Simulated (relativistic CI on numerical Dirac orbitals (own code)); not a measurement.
Ac3+: sensitivity of the levels to the model

Base calculation: Dirac-Coulomb-Breit CI, orbitals from a KLI potential per configuration, QED by a radiative potential, valence Slater integrals scaled by 0.85, P86 correlation energy added to each configuration.

CI space (outside the closed core [Xe] 4f14 5d10): 6s²6p⁶, 6s²6p⁵6d, 6s²6p⁵6f, 6s²6p⁵5f, 6s²6p⁵7s, 6s²6p⁵7p, 6s6p⁶6d, 6s²6p⁵8s, 6s²6p⁵7d, 6s²6p⁵8p, 6s6p⁶6f, 6s²6p⁵5g, 6s²6p⁵9s, 6s²6p⁵8d, 6s²6p⁵7f, 6s²6p⁵9p, 6s6p⁶5f, 6s6p⁶7p, 6s6p⁶7s, 6s6p⁶8s, 6s6p⁶7d, 6p⁶5f², 6p⁵5f²6d, 6p⁵5f²6f, 6p⁵5f³, 6p⁵5f²7s, 6p⁵5f²7p, 6p⁶6d², 6p⁵6d³, 6p⁵6d²6f, 6p⁵5f6d², 6p⁵6d²7s, 6p⁵6d²7p. Double excitations out of closed p, d and f shells are left out; levels of such configurations are missing from the list, as are those of other unlisted configurations, and high levels can miss mixing partners. These lack a partner that the ground configuration has and come out too high: 6s²6p⁵8s, 6s²6p⁵7d, 6s²6p⁵8p, 6s²6p⁵5g, 6s²6p⁵9s.

Variants: (1) valence Slater integrals scaled by 0.75; (2) self-excluded LDA correlation estimate; (3) configuration mixing switched off; (4) Breit term removed. Shifts of the energy above 6s²6p⁶ ¹S0, in cm⁻¹, for the lowest level and the first level of each name with at least 55 % of one term (blank where a level changes its place among those of its configuration and J or its character, or is not in the variant):

```csv
Level,Base,Δ(1),Δ(2),Δ(3),Δ(4)
6s²6p⁶ ¹S0,0.0,0.0,0.0,0.0,0.0
6s²6p⁵6d ³P°0,141684.7,+1308.3,-157.9,+183.8,+111.3
6s²6p⁵6d ³P°1,144777.2,+1087.8,-152.8,+417.2,+140.8
6s²6p⁵6d ³F°4,150406.5,+792.9,-160.6,+434.3,+231.2
6s²6p⁵6d ³F°3,150693.0,+306.1,-160.7,+263.3,+139.1
6s²6p⁵5f ³D1,151925.4,+1344.6,-319.1,+1213.6,+712.1
6s²6p⁵5f ³D2,156093.0,+982.9,-318.5,+1067.7,+776.3
6s²6p⁵5f ³G5,159441.7,+569.2,-320.7,+165.4,+876.1
6s²6p⁵6d ³D°3,159745.5,-380.1,-160.1,-152.8,+241.0
6s²6p⁵5f ³G4,159992.5,+300.9,-319.3,+219.1,+730.2
6s²6p⁵5f ³D3,161849.7,+401.6,-316.7,+826.4,+850.0
6s²6p⁵7s ³P°2,164251.7,-21.2,+148.4,-1040.7,+69.6
6s²6p⁵7s ¹P°1,165656.8,-256.1,+142.4,+765.3,+76.2
6s²6p⁵5f ³F4,168918.6,-551.8,-314.6,+365.0,+876.6
```

For a near-neutral ion this model can misplace configurations by up to about 10,000 cm⁻¹ (more where the count of f electrons changes) and terms by 10 to 25 % of their spread. Rates follow the energies as ν³ (E1, M1) or ν⁵ (E2), so they and the lifetimes can be off by large factors. The fine structure of a lone outer electron comes out too small, for d and f at times inverted, and misplaced configurations move strength between like terms.

Ionisation energy from the two ground configurations alone: base 45.16 eV; self-excluded LDA correlation estimate 45.34 eV; Breit term removed 45.17 eV. The NIST ASD value (semi-empirical) is 44.8 eV.

LS names give the leading component of a level, which can be under half, so a name can repeat, a term be missing and a line seem to break the LS rules.

Run times: 5 timed runs behind this took 9.1 to 10 s of wall time each (median 10 s), on one thread of Intel Xeon Platinum 8259CL (Skylake/Cascade Lake). The hosts were shared, so the times are rough.
